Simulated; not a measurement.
Relative stability

The two ends of one reaction step of CH4BCl2N, closed shell (PBE0-D4/def2-TZVP).

A:

```json
{"atom": "B1", "x (Å)": "-0.8128", "y (Å)": "-0.3558", "z (Å)": "1.3832"}
{"atom": "Cl2", "x (Å)": "-0.4274", "y (Å)": "-2.1165", "z (Å)": "-1.7952"}
{"atom": "N3", "x (Å)": "-0.1101", "y (Å)": "0.2236", "z (Å)": "0.5431"}
{"atom": "C4", "x (Å)": "0.7097", "y (Å)": "1.0168", "z (Å)": "-0.2825"}
{"atom": "H5", "x (Å)": "-0.3907", "y (Å)": "-1.2837", "z (Å)": "-0.7999"}
{"atom": "Cl6", "x (Å)": "-1.7792", "y (Å)": "-1.1929", "z (Å)": "2.4859"}
{"atom": "H7", "x (Å)": "1.0380", "y (Å)": "1.9151", "z (Å)": "0.2470"}
{"atom": "H8", "x (Å)": "0.1734", "y (Å)": "1.3293", "z (Å)": "-1.1829"}
{"atom": "H9", "x (Å)": "1.5990", "y (Å)": "0.4642", "z (Å)": "-0.5986"}
```

B:

```
atom    x (Å)    y (Å)    z (Å)
  B1  -0.7700  -1.0321   0.3888
 Cl2  -1.4082  -2.5704  -0.1999
  N3   0.0342  -0.2708  -0.4400
  C4   0.6548   1.0038  -0.1624
  H5   0.2188  -0.6422  -1.3588
 Cl6  -1.1803  -0.5131   2.0223
  H7   0.3980   1.3198   0.8468
  H8   0.3089   1.7700  -0.8616
  H9   1.7436   0.9351  -0.2352
```

Program: an electronic-structure code. Basis: def2-TZVPP. Cores are frozen in the correlated methods. B3LYP uses VWN-RPA correlation.

(1) Which structure is lower at CCSD(T), and by how much? (To be estimated.)

No T1 diagnostic of these runs exceeds 0.012.

## Answers

(1) Computed: B, by 53.42 kcal/mol (electronic energy, against the other). By their contacts, A is a complex of CH₃BClN ([CH3][N][B][Cl]) + HCl and B is CH₄BCl₂N ([CH3][NH][B]([Cl])[Cl]).

All methods give the same order:

| method | E(B) − E(A) (kcal/mol) |
| --- | --- |
| SPW92 | -57.06 |
| PBE-D4 | -52.37 |
| BLYP-D4 | -47.87 |
| r2SCAN-D4 | -55.15 |
| B97M-V | -54.61 |
| PBE0-D4 | -56.28 |
| B3LYP-D4 | -51.48 |
| r2SCAN0-D4 | -57.69 |
| BHLYP-D4 | -55.88 |
| CAM-B3LYP-D4 | -53.62 |
| wB97X-V | -56.85 |
| wB97M-V | -55.34 |
| B2PLYP | -51.66 |
| PBE-QIDH | -57.53 |
| RPA on PBE | -52.40 |
| HF | -56.33 |
| MP2 | -53.29 |
| CCSD | -54.15 |
| CCSD(T) | -53.42 |

Labels in which every atom is bracketed show which atoms are joined, not bond orders.

For scale, one of the runs: CCSD(T)/def2-TZVPP, 233 basis functions, launched by `dft run in.yaml --threads 4 --pin off --events-out ev --progress --plain --max-ram 9574MiB`. The run took 3 min on 4 CPU threads of an Intel Xeon (shared host), with 4.1 GiB of host memory at its peak.
